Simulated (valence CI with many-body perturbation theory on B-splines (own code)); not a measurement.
# E1 line list for Bh IV

Computed by relativistic CI+MBPT: four valence electrons over a frozen Dirac-Fock core [Rn] 5f14, radial functions for each j: 9 s, 9 p, 10 d, 8 f, 5 g, 3 h, 1 i, with the one-electron correlation potential Σ1 (screened to all orders), the two-electron term Σ2, the three-electron term Σ3, Breit, model QED; selected single and double excitations, second order for the rest, scaled by the run's own slope (own B-spline code, finite nucleus).

No measured levels were compared; by estimate terms of the open shell hold to 2 to 4 % of their energy, and close levels can change places; different configurations can be misplaced against each other by 1,000 to 8,000 cm⁻¹. Core correlation moves these levels by up to 16000 cm⁻¹, and in measured spectra 5 to 20 % of such shifts remained as error; rates that hang on mixing are uncertain with them. Among the levels kept, up to 290 cm⁻¹ of a level comes from second order outside the variational space, and about a tenth of that is noise between levels of different J, which matters for small intervals.

Lines 1 to 33 of 33 in falling wavelength, among levels below 65275 cm⁻¹, chosen from the strongest by gf and those to the six lowest levels. Wavelengths and rates use the calculated energies, so an error of 2000 cm⁻¹ moves a line at 1959 nm by 39 % and its rate by three times that or more. Electric multipoles are in the length gauge, E1 and E2 with the static RPA response of the core. Weak lines are less certain than strong ones. Lines between different terms over intervals too small for the method are left out, as are lines whose strength nearly cancels. Where a level lies close to another of its J and parity, the split of strength between their lines is uncertain. The highest levels of a list are the least certain.

Levels are named by their leading jj configuration (3d3/2^4 stands for four electrons in 3d with j = 3/2), which in mixed levels can hold well under half, so a name can repeat and another be missing. Letters in brackets count levels of one name in rising energy.

```csv
λ vac (nm),Upper,Lower,A (s⁻¹),S (a.u.) with core polarisation,S without
1959,(6d3/2^3 7p1/2) J=2,(6d3/2 6d5/2^2 7s) J=3 [f],6.29e-01,1.17e-05,8.65e-06
1914,(6d3/2^3 7p1/2) J=2,(6d3/2 6d5/2^3) J=1,1.82e+00,3.15e-05,4.24e-05
1501,(6d3/2^3 7p1/2) J=2,(6d3/2 6d5/2^2 7s) J=3 [e],2.65e+01,2.21e-04,2.99e-04
1140,(6d3/2^3 7p1/2) J=2,(6d3/2 6d5/2^2 7s) J=2 [b],1.14e+03,4.16e-03,5.29e-03
1055,(6d3/2^3 7p1/2) J=2,(6d3/2^2 6d5/2^2) J=2 [d],3.16e+01,9.14e-05,1.61e-04
1038,(6d3/2^3 7p1/2) J=2,(6d3/2 6d5/2^2 7s) J=3 [d],2.46e+02,6.79e-04,9.11e-04
780.1,(6d3/2^3 7p1/2) J=2,(6d3/2^2 6d5/2^2) J=2 [c],3.20e+04,3.75e-02,4.77e-02
704.2,(6d3/2^3 7p1/2) J=2,(6d5/2^3 7s) J=2,3.19e+04,2.75e-02,3.51e-02
558.5,(6d3/2^3 7p1/2) J=2,(6d3/2 6d5/2^2 7s) J=3 [c],5.34e+01,2.29e-05,2.04e-05
555.0,(6d3/2^3 7p1/2) J=2,(6d3/2^2 6d5/2^2) J=1,1.08e+05,4.57e-02,5.68e-02
553.3,(6d3/2^3 7p1/2) J=2,(6d3/2 6d5/2^3) J=2,3.42e+03,1.43e-03,1.32e-03
510.2,(6d3/2^3 7p1/2) J=2,(6d3/2 6d5/2^2 7s) J=3 [b],1.23e+03,4.04e-04,5.24e-04
452.8,(6d3/2^3 7p1/2) J=2,(6d3/2 6d5/2^2 7s) J=1 [b],1.34e+05,3.08e-02,3.89e-02
446.2,(6d3/2^3 7p1/2) J=2,(6d3/2^2 6d5/2^2) J=3 [c],5.64e+03,1.24e-03,1.50e-03
427.4,(6d3/2^3 7p1/2) J=2,(6d3/2 6d5/2^2 7s) J=2 [a],2.47e+04,4.76e-03,6.59e-03
395.2,(6d3/2^3 7p1/2) J=2,(6d3/2 6d5/2^2 7s) J=1 [a],5.34e+05,8.14e-02,1.03e-01
388.3,(6d3/2^3 7p1/2) J=2,(6d3/2 6d5/2^2 7s) J=3 [a],8.00e+03,1.16e-03,1.54e-03
369.3,(6d3/2^3 7p1/2) J=2,(6d3/2^2 6d5/2 7s) J=3 [b],9.18e+03,1.14e-03,1.62e-03
364.7,(6d3/2^3 7p1/2) J=2,(6d3/2^2 6d5/2 7s) J=2 [b],1.14e+06,1.36e-01,1.71e-01
328.3,(6d3/2^3 7p1/2) J=2,(6d3/2^2 6d5/2^2) J=3 [b],6.21e+03,5.42e-04,8.02e-04
317.1,(6d3/2^3 7p1/2) J=2,(6d3/2^2 6d5/2^2) J=2 [b],3.81e+05,3.00e-02,3.81e-02
290.5,(6d3/2^3 7p1/2) J=2,(6d3/2^2 6d5/2 7s) J=1 [b],1.38e+05,8.32e-03,1.07e-02
272.8,(6d3/2^3 7p1/2) J=2,(6d3/2^2 7s^2) J=2,4.63e+06,2.32e-01,3.05e-01
271.3,(6d3/2^3 7p1/2) J=2,(6d3/2^2 6d5/2^2) J=3 [a],1.93e+04,9.49e-04,1.09e-03
249.1,(6d3/2^3 7p1/2) J=2,(6d3/2^2 6d5/2^2) J=2 [a],9.42e+05,3.59e-02,4.83e-02
244.2,(6d3/2^3 7p1/2) J=2,(6d3/2^2 6d5/2 7s) J=1 [a],4.84e+05,1.74e-02,2.23e-02
234.8,(6d3/2^3 7p1/2) J=2,(6d3/2^2 6d5/2 7s) J=2 [a],6.36e+06,2.03e-01,2.64e-01
226.9,(6d3/2^3 7p1/2) J=2,(6d3/2^2 6d5/2 7s) J=3 [a],9.21e+03,2.65e-04,3.60e-04
219.2,(6d3/2^3 7p1/2) J=2,(6d3/2^3 6d5/2) J=3,3.98e+05,1.04e-02,1.37e-02
206.2,(6d3/2^3 7p1/2) J=2,(6d3/2^3 6d5/2) J=2,1.38e+06,3.00e-02,3.92e-02
188.6,(6d3/2^3 7p1/2) J=2,(6d3/2^3 7s) J=2,7.72e+07,1.28e+00,1.66e+00
185.0,(6d3/2^3 7p1/2) J=2,(6d3/2^3 6d5/2) J=1,2.66e+07,4.16e-01,5.43e-01
177.7,(6d3/2^3 7p1/2) J=2,(6d3/2^3 7s) J=1,1.16e+08,1.60e+00,2.10e+00
```

Run time: the run behind this took 6.6 min on one thread of Intel Xeon at 2.3 GHz. The host was shared with other jobs, which can slow a run.
